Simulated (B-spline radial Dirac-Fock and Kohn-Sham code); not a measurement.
EELS cross sections of the Mc O2 (5p1/2) edge

System: the Mc atom, configuration [Rn] 5f14 6d10 7s2 7p3 (predicted ground configuration). Level of theory: the first Born approximation with generalised oscillator strengths from a Dirac-Hartree-Slater potential (longitudinal and transverse terms; continuum final states only, so no white lines or fine structure); a radial atomic solver. The edge is taken at 795.6 eV (orbital energy of the model).

Partial cross sections σ(β, Δ) in barn, integrated over a window Δ above the edge and up to the collection semi-angle β, for parallel illumination:

```tsv
E₀ (kV)	β (mrad)	Δ = 25 eV	Δ = 50 eV	Δ = 100 eV	Δ = 200 eV	Δ = 300 eV
60	5	7.73	14.4	24.8	37.4	44.2
60	20	47.1	89.6	159	247	298
60	50	111	219	428	675	816
80	10	23.5	44.3	77.3	119	143
100	10	24.4	46.2	80.9	125	151
100	50	98.1	199	410	654	794
120	5	11.8	22.1	38.3	58.6	69.9
120	10	?	?	?	?	?
120	50	93.8	191	404	649	789
200	20	44.0	85.5	158	250	303
200	50	81.9	171	384	631	776
200	100	91.2	195	476	809	1020
300	5	16.6	31.4	55.1	86.2	104
300	10	27.3	52.2	93.3	147	179
```

Task: Give the row for 120 kV and 10 mrad.

Result: 25.0 b for 25 eV, 47.3 b for 50 eV, 83.2 b for 100 eV, 129 b for 200 eV, 156 b for 300 eV.

Values without a named source are computed, but for edge energies of neutral atoms, which are taken from tables.
